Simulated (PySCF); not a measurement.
Isomers of C3H16Si4.

All values: PBE0/pcSseg-1 (PySCF) at GFN2-xTB geometries, gas phase, one conformer each.

Task: Rank by the lowest IAO charge on any atom, lowest value first.
A. `[CH3:1][CH2:2][CH2:3][SiH2:4][SiH:5]([SiH3:6])[SiH3:7]` with C1–C2–C3–Si4 180°, C2–C3–Si4–Si5 -176°, C3–Si4–Si5–Si6 57°
B. `[SiH3:1][CH2:2][SiH2:3][CH2:4][SiH2:5][CH2:6][SiH3:7]` with Si1–C2–Si3–C4 57°, C2–Si3–C4–Si5 177°, Si3–C4–Si5–C6 -59°, C4–Si5–C6–Si7 -176°
C. `[CH3:1][CH:2]([CH3:3])[SiH2:4][SiH2:5][SiH2:6][SiH3:7]` with C1–C2–Si4–Si5 -173°, C2–Si4–Si5–Si6 31°, Si4–Si5–Si6–Si7 59°
D. `[CH3:1][CH2:2][SiH2:3][Si@@H:4]([SiH3:5])[SiH2:6][CH3:7]` with C1–C2–Si3–Si4 178°, C2–Si3–Si4–Si5 -45°, Si3–Si4–Si6–C7 -58°
E. `[CH3:1][SiH2:2][C@H:3]([SiH3:4])[SiH2:5][CH2:6][SiH3:7]` with C1–Si2–C3–Si4 66°, Si2–C3–Si5–C6 -56°, C3–Si5–C6–Si7 -55°

Result: E (-0.925 e), B (-0.826 e), D (-0.703 e), A (-0.515 e), C (-0.411 e).

Task: Rank by LUMO energy, lowest first.
A. `[SiH3:1][CH2:2][C@@H:3]([SiH3:4])[CH2:5][SiH2:6][SiH3:7]` with Si1–C2–C3–Si4 -69°, C2–C3–C5–Si6 61°, C3–C5–Si6–Si7 44°
B. `[CH3:1][CH:2]([CH3:3])[SiH2:4][SiH2:5][SiH2:6][SiH3:7]` with C1–C2–Si4–Si5 -173°, C2–Si4–Si5–Si6 31°, Si4–Si5–Si6–Si7 59°
C. `[SiH3:1][CH2:2][SiH2:3][CH2:4][SiH2:5][CH2:6][SiH3:7]` with Si1–C2–Si3–C4 57°, C2–Si3–C4–Si5 177°, Si3–C4–Si5–C6 -59°, C4–Si5–C6–Si7 -176°
D. `[Si](C(C)C)([SiH3])([SiH3])[SiH3]`
E. `[CH3:1][CH2:2][CH2:3][SiH2:4][SiH2:5][SiH2:6][SiH3:7]` with C1–C2–C3–Si4 180°, C2–C3–Si4–Si5 180°, C3–Si4–Si5–Si6 -177°, Si4–Si5–Si6–Si7 57°
F. `[CH3:1][SiH2:2][C@H:3]([SiH3:4])[SiH2:5][CH2:6][SiH3:7]` with C1–Si2–C3–Si4 66°, Si2–C3–Si5–C6 -56°, C3–Si5–C6–Si7 -55°

Result: D (-0.72 eV), B (-0.49 eV), E (-0.36 eV), A (-0.15 eV), F (0.25 eV), C (0.48 eV).

Task: Rank by the lowest Hirshfeld charge on any atom, lowest value first.
A. `CC(C)[Si]([SiH3])([SiH3])[SiH3]`
B. `[CH3:1][Si@@H:2]([SiH3:3])[SiH2:4][CH2:5][CH2:6][SiH3:7]` with C1–Si2–Si4–C5 176°, Si2–Si4–C5–C6 176°, Si4–C5–C6–Si7 179°
C. `[SiH3:1][CH2:2][SiH2:3][CH2:4][SiH2:5][CH2:6][SiH3:7]` with Si1–C2–Si3–C4 57°, C2–Si3–C4–Si5 177°, Si3–C4–Si5–C6 -59°, C4–Si5–C6–Si7 -176°
D. `[CH3:1][SiH2:2][C@H:3]([SiH3:4])[SiH2:5][CH2:6][SiH3:7]` with C1–Si2–C3–Si4 66°, Si2–C3–Si5–C6 -56°, C3–Si5–C6–Si7 -55°
E. `[CH3:1][CH2:2][CH2:3][SiH2:4][SiH:5]([SiH3:6])[SiH3:7]` with C1–C2–C3–Si4 180°, C2–C3–Si4–Si5 -176°, C3–Si4–Si5–Si6 57°

Result: D (-0.277 e), C (-0.249 e), B (-0.212 e), E (-0.154 e), A (-0.119 e).

All values together:

| SMILES | μ (D) | HOMO (eV) | LUMO (eV) | lowest IAO charge (e) | highest IAO charge (e) | lowest Hirshfeld charge (e) | highest Hirshfeld charge (e) |
| --- | --- | --- | --- | --- | --- | --- | --- |
| C[SiH2]C[SiH2][Si@H](C)[SiH3] | 1.48 | -7.74 | -0.29 | -0.811 (C) | +0.777 (Si) | -0.247 (C) | +0.347 (Si) |
| C[Si@@H](C[SiH3])C([SiH3])[SiH3] | 0.66 | -8.34 | 0.32 | -0.920 (C) | +0.910 (Si) | -0.277 (C) | +0.363 (Si) |
| [SiH3]C[C@@H]([SiH3])C[SiH2][SiH3] | 0.26 | -7.80 | -0.15 | -0.526 (C) | +0.583 (Si) | -0.155 (C) | +0.309 (Si) |
| C[SiH2]C[C@@H]([SiH3])[SiH2][SiH3] | 0.74 | -7.75 | -0.32 | -0.715 (C) | +0.764 (Si) | -0.213 (C) | +0.346 (Si) |
| CC(C)[Si]([SiH3])([SiH3])[SiH3] | 1.17 | -7.98 | -0.72 | -0.407 (C) | +0.292 (Si) | -0.119 (C) | +0.206 (Si) |
| CCC[SiH2][SiH]([SiH3])[SiH3] | 1.01 | -7.91 | -0.31 | -0.515 (C) | +0.477 (Si) | -0.154 (C) | +0.245 (Si) |
| CC(C)[SiH2][SiH2][SiH2][SiH3] | 0.65 | -7.94 | -0.49 | -0.411 (C) | +0.452 (Si) | -0.119 (C) | +0.241 (Si) |
| C[SiH2][C@H]([SiH3])[SiH2]C[SiH3] | 0.74 | -8.41 | 0.25 | -0.925 (C) | +0.759 (Si) | -0.277 (C) | +0.336 (Si) |
| [SiH3]C[SiH2]C[SiH2]C[SiH3] | 1.24 | -8.31 | 0.48 | -0.826 (C) | +0.767 (Si) | -0.249 (C) | +0.338 (Si) |
| CCC[SiH2][SiH2][SiH2][SiH3] | 1.02 | -7.91 | -0.36 | -0.514 (C) | +0.461 (Si) | -0.153 (C) | +0.244 (Si) |
| C[Si@@H]([SiH3])[SiH2]CC[SiH3] | 0.81 | -7.57 | -0.51 | -0.688 (C) | +0.603 (Si) | -0.212 (C) | +0.314 (Si) |
| CC[SiH2][Si@@H]([SiH3])[SiH2]C | 0.95 | -7.91 | -0.53 | -0.703 (C) | +0.495 (Si) | -0.213 (C) | +0.251 (Si) |

Conformers: `[CH3:1][SiH2:2][CH2:3][SiH2:4][Si@H:5]([CH3:6])[SiH3:7]` with C1–Si2–C3–Si4 178°, Si2–C3–Si4–Si5 173°, C3–Si4–Si5–C6 42°; `[CH3:1][Si@@H:2]([CH2:3][SiH3:4])[CH:5]([SiH3:6])[SiH3:7]` with C1–Si2–C3–Si4 -63°, C1–Si2–C5–Si6 -57°; `[SiH3:1][CH2:2][C@@H:3]([SiH3:4])[CH2:5][SiH2:6][SiH3:7]` with Si1–C2–C3–Si4 -69°, C2–C3–C5–Si6 61°, C3–C5–Si6–Si7 44°; `[CH3:1][SiH2:2][CH2:3][C@@H:4]([SiH3:5])[SiH2:6][SiH3:7]` with C1–Si2–C3–C4 174°, Si2–C3–C4–Si5 73°, C3–C4–Si6–Si7 56°; `[CH3:1][CH2:2][CH2:3][SiH2:4][SiH:5]([SiH3:6])[SiH3:7]` with C1–C2–C3–Si4 180°, C2–C3–Si4–Si5 -176°, C3–Si4–Si5–Si6 57°; `[CH3:1][CH:2]([CH3:3])[SiH2:4][SiH2:5][SiH2:6][SiH3:7]` with C1–C2–Si4–Si5 -173°, C2–Si4–Si5–Si6 31°, Si4–Si5–Si6–Si7 59°; `[CH3:1][SiH2:2][C@H:3]([SiH3:4])[SiH2:5][CH2:6][SiH3:7]` with C1–Si2–C3–Si4 66°, Si2–C3–Si5–C6 -56°, C3–Si5–C6–Si7 -55°; `[SiH3:1][CH2:2][SiH2:3][CH2:4][SiH2:5][CH2:6][SiH3:7]` with Si1–C2–Si3–C4 57°, C2–Si3–C4–Si5 177°, Si3–C4–Si5–C6 -59°, C4–Si5–C6–Si7 -176°; `[CH3:1][CH2:2][CH2:3][SiH2:4][SiH2:5][SiH2:6][SiH3:7]` with C1–C2–C3–Si4 180°, C2–C3–Si4–Si5 180°, C3–Si4–Si5–Si6 -177°, Si4–Si5–Si6–Si7 57°; `[CH3:1][Si@@H:2]([SiH3:3])[SiH2:4][CH2:5][CH2:6][SiH3:7]` with C1–Si2–Si4–C5 176°, Si2–Si4–C5–C6 176°, Si4–C5–C6–Si7 179°; `[CH3:1][CH2:2][SiH2:3][Si@@H:4]([SiH3:5])[SiH2:6][CH3:7]` with C1–C2–Si3–Si4 178°, C2–Si3–Si4–Si5 -45°, Si3–Si4–Si6–C7 -58°.

Run times: 12 timed runs behind this (PBE0/pcSseg-1 NMR shielding; inputs of 23 atoms) took 46 s to 1.9 min of wall time each (median 94 s), on one thread of various Arm Neoverse processors. The hosts were shared with other jobs, which can slow a run.
